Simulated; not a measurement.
Reactions of F2H4Si2, SMILES `F[SiH](F)[SiH3]`.

Calculated with an electronic-structure code (gas phase, PBE0-D4/def2-TZVP geometries, no zero-point term in ΔE). CCSD(T)/CBS is the MP2 limit (def2-TZVPP, def2-QZVPP) plus CCSD(T) − MP2 in def2-TZVPP, frozen cores. This one scheme is used for every species. DFT in def2-TZVPP. B3LYP here is the variant with VWN-RPA as its local correlation; programs differ in this. Elements past krypton have def2 core potentials. For As, Br, Ge, I outer-core shells are correlated without core-valence functions, which leaves a few kJ/mol of doubt a bond. Scalar relativity is left out up to krypton. Each species was taken in one conformer, which may not be the lowest.

| reaction | B3LYP-D4 (kcal/mol) |
| --- | --- |
| `F[SiH](F)[SiH3]` + `OC(O)[SiH3]` → `OC([SiH3])O[SiH3]` + `F[SiH2]F` | -22.4 |
| `F[SiH](F)[SiH3]` + HBr → `F[SiH](F)Br` + SiH₄ | -25.2 |
| `F[SiH](F)[SiH3]` + `O[AsH]O` → `O[AsH][SiH3]` + `O[SiH](F)F` | -33.7 |
| `F[SiH](F)[SiH3]` + `O[SiH3]` → `F[SiH]([SiH3])O[SiH3]` + H–F | 4.6 |
| `F[SiH](F)[SiH3]` + `CBN` → `CB(N)[SiH3]` + `F[SiH2]F` | 2.1 |
| `F[SiH](F)[SiH3]` + `C#C` → `C#C[SiH](F)F` + SiH₄ | -12.7 |
| `F[SiH](F)[SiH3]` + `ClC(Cl)I` → `[SiH3]C(Cl)I` + `F[SiH](F)Cl` | -45.2 |
| `F[SiH](F)[SiH3]` + `CO[SiH2]S[SiH2]F` → `CO[SiH2]S[SiH](F)F` + `F[SiH2][SiH3]` | -1.0 |
| `F[SiH](F)[SiH3]` + `OCO` → `OCO[SiH3]` + `F[SiH2]F` | -19.9 |
| `F[SiH](F)[SiH3]` + `[NH2][GeH2][CH2][SiH3]` → `F[SiH]([SiH3])C[SiH3]` + `[NH2][GeH2][F]` | 11.2 |

Question: Give the CCSD(T)/CBS values in the same order. (Best estimate.)

Answer: Computed: -22.9, -26.6, -35.2, 4.2, 1.1, -13.3, -47.7, -1.2, -20.6, 13.0 kcal/mol.

Largest T1 diagnostic: 0.013, for `O[AsH]O`.

Wall times of runs on species here (2 to 14 atoms): PBE0-D4/def2-TZVPP single point (28 runs), 0.15 to 5 s each on 2 to 4 threads, plus one NVIDIA H100 GPU for 3 of the runs; PBE0-D4/def2-TZVP vibrational analysis (22 runs), 1.2 s to 3.9 min each on 2 to 4 threads. They ran on various AMD EPYC and Arm Neoverse processors (where recorded). Some hosts and some GPUs were shared, so the times are rough. The program was a development build.
